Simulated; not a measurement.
Values are calculated unless marked as measured or tabulated.
All-electron atom: the francium ion Fr0.7+ in [Xe] 4f14 5d10 6s(up 1, down 0.3) 6p6 7s1 (fractional occupations, a model configuration).

Level of theory: scalar-relativistic Kohn-Sham, r2SCAN, spin-polarised, spherical densities, finite nucleus; open shells are filled with parallel spins first (spin-orbit coupling, left out, can overturn this in heavy ions); meta-GGA in the generalised Kohn-Sham scheme; Fermi nuclear charge, rms radius 5.6951 fm (a radial shooting solver on a logarithmic mesh with Libxc functionals).

Energy parts (eV):
total: -659889.29
kinetic: 759120.96
electron-nucleus: -1656340.91
Hartree: 248979.04
exchange-correlation: -11648.38

Orbitals (lengths in bohr, moments of r in powers of bohr; r(max) is where P^2 peaks):
orbital  occ.  eigenvalue (eV)    r(max)
1s up       1        -101436.3  0.008953
1s down     1        -101436.2  0.008953
2s up       1        -18597.34   0.05251
2s down     1        -18597.32   0.05251
2p up       3        -15724.85   0.04426
2p down     3        -15724.83   0.04426
3s up       1        -4606.964    0.1482
3s down     1        -4606.938    0.1482
3p up       3        -3794.187    0.1496
3p down     3        -3794.160    0.1496
3d up       5        -3024.885    0.1222
3d down     5        -3024.858    0.1222
4s up       1        -1128.668    0.3316
4s down     1        -1128.601    0.3316
4p up       3        -861.5856    0.3516
4p down     3        -861.5134    0.3516
4d up       5        -570.3169    0.3560
4d down     5        -570.2346    0.3560
4f up       7        -254.7094    0.3150
4f down     7        -254.6269    0.3150
5s up       1        -233.3880    0.7050
5s down     1        -233.2642    0.7052
5p up       3        -154.6128    0.7824
5p down     3        -154.4862    0.7826
5d up       5         -66.7785    0.9058
5d down     5         -66.4596    0.9048
6s up       1         -36.5469     1.576
6s down   0.3         -35.4845     1.581
6p up       3         -19.1853     1.900
6p down     3         -18.5045     1.916
7s up       1          -6.1506     4.135

The highest occupied level is 7s up at -6.151 eV. Spin moment in Bohr magnetons: 1.7.

Time and hardware: the calculation behind this took 0.28 s of wall time on one thread (processor not recorded).
